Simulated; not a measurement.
AuCBrO⁻, that is Au(CO)Br with one electron more. The state is a doublet with charge -1. Geometry r2SCAN-D4/def2-SVP, that of the neutral singlet; atoms count from 1.

Cartesian coordinates in Å:
```
Au -0.198 0.579 0.187
C 0.389 -1.138 -0.366
O 0.742 -2.169 -0.699
Br -0.932 2.728 0.878
```

In the def2 sets Au takes a core potential; there is no spin–orbit coupling. The highest occupied level of the charge -1 doublet lies above zero (up to 1.35 eV). By energy differences its removal costs 0.56 eV (vertical, to the charge 0 singlet, at PBE0-D4/def2-TZVPD); a positive level beside a positive removal energy at the same level points to self-interaction error.

(1) Estimate the Mulliken populations from the PBE0/def2-TZVPD orbitals of the program.

(2) Where does the spin sit?

(3) And the Mayer bond orders between bonded heavy atoms (over 0.3)?

Results:

(1) 
```
atom  charge (e)  spin (α − β)  d electrons
 Au1       -0.21          0.23         9.42
  C2        0.23          0.58            –
  O3       -0.41          0.20            –
 Br4       -0.61         -0.02            –
```
Mulliken values and Mayer orders depend strongly on the basis. With diffuse functions, as here, like atoms can get unlike values, and bond orders can come out too low or too high.

(2) Summed by element: Au 0.23, C 0.58, O 0.20, Br -0.02, of 1 unpaired in all. Largest on single atoms: C2 0.58, Au1 0.23, O3 0.20.

(3) Au1–C2 1.29 (1.90 Å); Au1–Br4 0.60 (2.37 Å); C2–O3 2.22 (1.14 Å).
